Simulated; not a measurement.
Reaction (redistribution): `[SiH3][GeH2][CH2]S` + `[CH3][GaH][F]` → `S[CH2][GeH3]` + `[CH3][Ga]([F])[SiH3]`

Program: an electronic-structure code. Geometries: PBE0-D4/def2-TZVP. ΔE: electronic, gas phase. CCSD(T)/CBS adds triple-zeta CCSD(T) − MP2 to the extrapolated MP2 energy (def2 sets, frozen cores). DFT in def2-TZVPP. For Ga, Ge outer-core shells are correlated without core-valence functions, which leaves a few kJ/mol of doubt a bond. Scalar relativity is left out up to krypton. Each species was taken in one conformer, which may not be the lowest.

```csv
level,ΔE (kcal/mol)
PBE-D4,-0.6
B97M-V,-0.2
r2SCAN0-D4,0.0
CCSD(T)/def2-SVP,-1.1
```

**Question.** What does CCSD(T)/CBS give? (An estimate is asked.)

**Answer.** The calculation gave: -0.3 kcal/mol. The listed levels differ from it by -0.3, 0.1, 0.3, -0.8 kcal/mol.

Largest T1 diagnostic among the species: 0.014.

Leaving LDA and LC-ωPBE aside and taking each functional with its dispersion term where it has one, the values, not all of them listed here, spread over 1.0 kcal/mol, from B2PLYP to ωB97M-V. LDA lies +1.1 kcal/mol from PBE without D4. In def2-TZVPP, CCSD(T) changes the Hartree–Fock value by +1.0 kcal/mol (the triples alone add +0.2 kcal/mol) and MP2 changes it by +1.8 kcal/mol.

CCSD(T)/CBS has its own doubt, a few kJ/mol and more with outer-core shells, so smaller differences from it don't rank the levels.

Wall-clock times of runs on species here (7 to 12 atoms): PBE-D4/def2-TZVPP single point (4 runs), 1.2 to 3.6 s each; CCSD(T)/def2-TZVPP single point (4 runs), 24 s to 3.5 min each. They ran on 2 to 4 threads of Arm Neoverse V1 or Arm Neoverse V2 (where recorded). Some hosts were shared, so the times are rough. The program was a development build.
